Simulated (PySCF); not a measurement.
## Static response to an electric field

Compound: Cu(AsMe3)Cl, C3H9AsClCu (singlet state).
Structure used (PBE0-D3(BJ)/def2-SVP), in Å, numbered top down from 1:
```
atom  x, y, z in Å
Cu1    0.003   -0.014   -2.615
As2    0.000   -0.011   -0.345
C3     0.998   -1.420    0.540
C4     0.723    1.571    0.516
C5    -1.730   -0.167    0.523
H6     0.914   -1.329    1.633
H7     2.055   -1.356    0.246
H8     0.608   -2.397    0.220
H9     1.763    1.714    0.191
H10    0.140    2.450    0.207
H11    0.689    1.471    1.610
H12   -2.368    0.672    0.212
H13   -2.210   -1.104    0.209
H14   -1.618   -0.158    1.617
Cl15  -0.001    0.001   -4.720
```

Level: CAM-B3LYP/def2-SVPD (PySCF), static field, nuclei fixed, core orbitals frozen in the response. The polarisability tensor in these axes (au):

```
x    95.57   0.02   0.03
y     0.02  95.58  -0.16
z     0.03  -0.16 124.18
```

Problem. What are the eigenvalues, a third of the trace, and Δα (Δα² = ½Σ(αi − αj)² over the three pairs)?

Solution. Principal values 95.55, 95.59 and 124.18 au; mean 105.11 au = 15.58 Å³ = 17.33 × 10⁻⁴⁰ C²·m²/J; Δα = 28.61 au (27 % of the mean).

Problem. What is the dipole moment, and where does it point?

Solution. (0.00, -0.02, 9.57) D, 9.57 D in size, pointing from the negative to the positive side. Measured along this direction, the outermost atoms are Cl15 at the negative end and H6, H14 and H11 at the positive end.

Problem. What are the principal values of the traceless quadrupole moment, Θ = ½Σq(3rr − r²1), about the centre of nuclear charge?

Solution. -20.95, 10.47, 10.48 D·Å. The values depend on the origin, since the dipole doesn't vanish. The electronic extent ⟨r²⟩ about the same centre is 1852 bohr², a root-mean-square distance of 2.21 Å for the 106 electrons.

Problem. Find the Langevin capture rate constant for O2+ (31.990 u) meeting this molecule (217.890 u), k = 2.342 × 10⁻⁹ cm³/s × √(α in Å³ / reduced mass in u).

Solution. The reduced mass is 27.89 u, so k = 1.75 × 10⁻⁹ cm³/s. The formula leaves out the permanent dipole, which adds to the capture rate.

Problem. Form Σ f/ω² (atomic units) for the 15 lowest TDDFT singlets, given as eV and f, and set it beside the mean polarisability, which is this sum over all singlets: 5.32, 0.0000; 5.36, 0.0004; 5.36, 0.0003; 5.44, 0.0306; 5.45, 0.0301; 5.67, 0.1219; 5.71, 0.0359; 5.71, 0.0364; 5.82, 0.0000; 5.83, 0.0003; 6.05, 0.0215; 6.05, 0.0219; 6.35, 0.0709; 6.41, 0.0000; 6.41, 0.0000.

Solution. They add up to 8.17 au, 7.8 % of the 105.11 au; the largest single term is 2.81 au, from the state at 5.67 eV. Terms in order: 0.00, 0.01, 0.01, 0.76, 0.75, 2.81, 0.82, 0.83, 0.00, 0.01, 0.43, 0.44, 1.30, 0.00, 0.00 au. Higher excitations give the rest. The strengths listed sum to 0.370.

Geometry: PBE0-D3(BJ)/def2-SVP; no solvent, vibrations or thermal averaging. The calculation is non-relativistic, for arsenic too.

The TDDFT CAM-B3LYP/def2-SVPD run behind this (15 atoms in its input) took 1.8 min of wall time on one thread of Arm Neoverse V1, with a peak memory of 1.3 GiB. The host was shared with other jobs, which can slow a run.
